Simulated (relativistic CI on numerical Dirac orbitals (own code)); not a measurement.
## Line list: Electric-dipole lines, Lv89+

These numbers are calculated, not measured: Dirac-Coulomb-Breit CI, orbitals from a KLI potential per configuration, QED by a radiative potential, unscaled Slater integrals (own radial code, finite nucleus).

CI space (outside the closed core [Ne]): 3s2.3p6.3d9, 3s2.3p5.3d10, 3s.3p6.3d10, 3s2.3p6.3d8.4s, 3s2.3p6.3d8.4p, 3s2.3p6.3d8.4d, 3s2.3p4.3d10.4s, 3s2.3p5.3d9.4s, 3s2.3p6.3d7.4s2, 3s2.3p6.3d8.4f, 3s2.3p4.3d10.4p, 3s2.3p6.3d7.4s.4p, 3s2.3p5.3d9.4p, 3s2.3p4.3d10.4d, 3s2.3p6.3d7.4s.4d, 3s2.3p6.3d8.5s, 3s2.3p6.3d7.4p2, 3s2.3p5.3d8.4s2, 3s2.3p5.3d9.4d, 3s.3p5.3d10.4s, 3s2.3p6.3d8.5p, 3s2.3p6.3d7.4p.4d, 3s2.3p5.3d9.4f, 3s2.3p5.3d8.4s.4p, 3s2.3p6.3d8.5d, 3s.3p6.3d9.4s, 3s2.3p6.3d8.5f, 3s.3p5.3d10.4p, 3s2.3p6.3d8.5g, 3s2.3p6.3d7.4d2, 3s2.3p5.3d8.4s.4d, 3s2.3p5.3d8.4p2, 3s2.3p4.3d9.4s2, 3s.3p5.3d10.4d, 3s2.3p6.3d8.6s, 3s.3p6.3d8.4s2. Levels of other configurations are missing.

| λ vac (Å) | Lower | Upper | A (s⁻¹) | log gf | S velocity/length |
| --- | --- | --- | --- | --- | --- |
| 1.6610 | 3s2.3p6.3d9 2D_5/2 [1] | 3s2.3p5.3d9.4d 2F°_7/2 [284] | 4.60e+14 | 0.18 | 0.97 |
| 1.6615 | 3s2.3p6.3d9 2D_5/2 [1] | 3s2.3p5.3d9.4d 2D°_5/2 [283] | 5.20e+14 | 0.11 | 1.00 |
| 1.6637 | 3s2.3p6.3d9 2D_3/2 [2] | 3s2.3p5.3d9.4d 2D°_3/2 [380] | 8.54e+14 | 0.15 | 0.98 |
| 1.6642 | 3s2.3p6.3d9 2D_3/2 [2] | 3s2.3p5.3d9.4d 2F°_5/2 [379] | 7.41e+14 | 0.27 | 0.98 |
| 1.6684 | 3s2.3p6.3d9 2D_5/2 [1] | 3s2.3p5.3d9.4d 2F°_7/2 [275] | 3.40e+14 | 0.05 | 0.98 |
| 1.6728 | 3s2.3p6.3d9 2D_5/2 [1] | 3s2.3p5.3d9.4d 2D°_5/2 [270] | 4.90e+14 | 0.09 | 0.97 |
| 1.7507 | 3s2.3p6.3d9 2D_3/2 [2] | 3s2.3p6.3d8.4f 2F°_5/2 [306] | 1.25e+15 | 0.54 | 0.97 |
| 1.7542 | 3s2.3p6.3d9 2D_5/2 [1] | 3s2.3p6.3d8.4f 2D°_5/2 [219] | 2.61e+15 | 0.86 | 0.96 |
| 1.7549 | 3s2.3p6.3d9 2D_5/2 [1] | 3s2.3p6.3d8.4f 2F°_7/2 [218] | 2.66e+15 | 0.99 | 0.97 |
| 1.7560 | 3s2.3p6.3d9 2D_5/2 [1] | 3s2.3p6.3d8.4f 2P°_3/2 [217] | 2.59e+15 | 0.68 | 0.96 |
| 1.7568 | 3s2.3p6.3d9 2D_3/2 [2] | 3s2.3p6.3d8.4f 2D°_3/2 [305] | 2.06e+15 | 0.58 | 0.96 |
| 1.7570 | 3s2.3p6.3d9 2D_3/2 [2] | 3s2.3p6.3d8.4f 2F°_5/2 [304] | 1.47e+15 | 0.61 | 0.97 |
| 1.8806 | 3s2.3p6.3d9 2D_5/2 [1] | 3s2.3p6.3d8.4f 2F°_7/2 [153] | 1.31e+15 | 0.74 | 0.97 |
| 1.8807 | 3s2.3p6.3d9 2D_3/2 [2] | 3s2.3p6.3d8.4f 2P°_1/2 [247] | 3.24e+15 | 0.54 | 0.96 |
| 1.8810 | 3s2.3p6.3d9 2D_3/2 [2] | 3s2.3p6.3d8.4f 2D°_3/2 [246] | 2.90e+15 | 0.79 | 0.96 |
| 1.8817 | 3s2.3p6.3d9 2D_3/2 [2] | 3s2.3p6.3d8.4f 2F°_5/2 [245] | 2.67e+15 | 0.93 | 0.97 |
| 1.8843 | 3s2.3p5.3d10 2P°_3/2 [3] | 3s2.3p5.3d9.4f 2D_5/2 [366] | 2.33e+15 | 0.87 | 0.96 |
| 1.8854 | 3s2.3p6.3d9 2D_5/2 [1] | 3s2.3p6.3d8.4f 2F°_7/2 [151] | 1.34e+15 | 0.76 | 0.97 |
| 1.8856 | 3s2.3p6.3d9 2D_5/2 [1] | 3s2.3p6.3d8.4f 2D°_5/2 [150] | 2.27e+15 | 0.86 | 0.96 |
| 1.8864 | 3s2.3p5.3d10 2P°_3/2 [3] | 3s2.3p5.3d9.4f 2P_3/2 [365] | 2.35e+15 | 0.70 | 0.97 |
| 1.8907 | 3s2.3p5.3d10 2P°_3/2 [3] | 3s2.3p5.3d9.4f 2P_1/2 [362] | 2.33e+15 | 0.40 | 0.96 |
| 1.8920 | 3s2.3p6.3d9 2D_5/2 [1] | 3s2.3p6.3d8.4f 2D°_3/2 [148] | 6.12e+14 | 0.12 | 0.96 |
| 1.8930 | 3s2.3p6.3d9 2D_5/2 [1] | 3s2.3p6.3d8.4f 2P°_3/2 [146] | 8.11e+14 | 0.24 | 0.96 |
| 2.2524 | 3s2.3p6.3d9 2D_5/2 [1] | 3s2.3p5.3d9.4s 2D°_5/2 [40] | 2.53e+14 | 0.06 | 0.98 |
| 2.2550 | 3s2.3p6.3d9 2D_3/2 [2] | 3s2.3p5.3d9.4s 2F°_5/2 [77] | 3.09e+14 | 0.15 | 0.98 |
| 2.2615 | 3s2.3p5.3d10 2P°_3/2 [3] | 3s2.3p4.3d10.4s 2P_3/2 [166] | 4.75e+14 | 0.16 | 0.98 |
| 2.2699 | 3s2.3p6.3d9 2D_5/2 [1] | 3s2.3p5.3d9.4s 2F°_7/2 [36] | 2.45e+14 | 0.18 | 0.98 |
| 8.0644 | 3s2.3p6.3d8.4p 4D°_7/2 [9] | 3s2.3p6.3d8.4d 4F_7/2 [65] | 3.46e+13 | 0.43 | 1.00 |
| 8.0673 | 3s2.3p6.3d8.4p 2G°_9/2 [10] | 3s2.3p6.3d8.4d 2G_9/2 [66] | 2.94e+13 | 0.46 | 1.00 |
| 8.0733 | 3s2.3p6.3d8.4p 2F°_5/2 [12] | 3s2.3p6.3d8.4d 2G_7/2 [69] | 4.37e+13 | 0.53 | 1.03 |
| 8.0780 | 3s2.3p6.3d8.4p 4D°_7/2 [9] | 3s2.3p6.3d8.4d 4P_5/2 [64] | 5.32e+13 | 0.49 | 0.97 |
| 8.0939 | 3s2.3p6.3d8.4p 4G°_7/2 [23] | 3s2.3p6.3d8.4d 4H_9/2 [126] | 4.61e+13 | 0.66 | 1.04 |
| 8.1038 | 3s2.3p6.3d8.4p 2G°_9/2 [10] | 3s2.3p6.3d8.4d 2H_11/2 [63] | 4.62e+13 | 0.74 | 1.04 |
| 8.1155 | 3s2.3p6.3d8.4p 2H°_9/2 [27] | 3s2.3p6.3d8.4d 2I_11/2 [136] | 4.61e+13 | 0.74 | 1.05 |
| 8.4848 | 3s2.3p6.3d8.4s 4F_9/2 [4] | 3s2.3p6.3d8.4p 4F°_9/2 [49] | 2.67e+13 | 0.46 | 0.99 |
| 8.4939 | 3s2.3p6.3d8.4s 2F_7/2 [5] | 3s2.3p6.3d8.4p 2D°_5/2 [51] | 4.99e+13 | 0.51 | 0.96 |
| 8.4970 | 3s2.3p6.3d8.4s 2D_5/2 [6] | 3s2.3p6.3d8.4p 2F°_7/2 [55] | 3.59e+13 | 0.49 | 1.01 |
| 8.5053 | 3s2.3p6.3d8.4s 2F_7/2 [5] | 3s2.3p6.3d8.4p 2F°_7/2 [50] | 2.83e+13 | 0.39 | 0.99 |
| 8.5225 | 3s2.3p6.3d8.4s 4P_5/2 [17] | 3s2.3p6.3d8.4p 4D°_7/2 [97] | 3.71e+13 | 0.51 | 1.01 |
| 8.5240 | 3s2.3p6.3d8.4s 2F_7/2 [5] | 3s2.3p6.3d8.4p 4F°_9/2 [49] | 1.71e+13 | 0.27 | 1.02 |
| 8.5263 | 3s2.3p6.3d8.4s 4F_7/2 [15] | 3s2.3p6.3d8.4p 4G°_9/2 [90] | 4.16e+13 | 0.66 | 1.02 |
| 8.5303 | 3s2.3p6.3d8.4s 4F_9/2 [4] | 3s2.3p6.3d8.4p 4G°_11/2 [48] | 4.15e+13 | 0.74 | 1.02 |
| 8.5379 | 3s2.3p5.3d9.4s 4F°_9/2 [35] | 3s2.3p5.3d9.4p 4G_11/2 [182] | 4.10e+13 | 0.73 | 1.02 |
| 8.5459 | 3s2.3p6.3d8.4s 2G_9/2 [19] | 3s2.3p6.3d8.4p 2H°_11/2 [99] | 4.14e+13 | 0.74 | 1.03 |
| 9.6425 | 3s2.3p6.3d8.4s 4F_9/2 [4] | 3s2.3p5.3d9.4s 4D°_7/2 [39] | 1.43e+13 | 0.20 | 0.93 |

Terms are leading LS components. Brackets give the number of a level in order of energy, since labels repeat. The list gives strong lines, with weight on those to low levels, among the lowest 400 of 5312 levels, so that lines to higher ones, which can be the strongest, are missing. Levels whose partners in the same complex of configurations lie outside the list can be far off, and so can their lines. Rates are taken at the computed energies, electric ones in the length gauge. A velocity-to-length ratio far from 1 marks an uncertain rate.

At this charge energies of transitions that change n are usually good to better than 1 %, and those within a shell (Δn = 0) to a few per cent.

(1) From the table, what is the radiative lifetime of 3s2.3p6.3d8.4p 4F°_9/2?

## Answers

(1) The listed rates from this level add up to about 4.37e+13 s⁻¹, 100 % of its decay; with all channels τ = 2.29e-14 s.

LS names give the leading component of a level, which can be under half, so a name can repeat, a term be missing and a line seem to break the LS rules.

The calculation behind this took 3.8 s of wall time on one thread (processor not recorded).
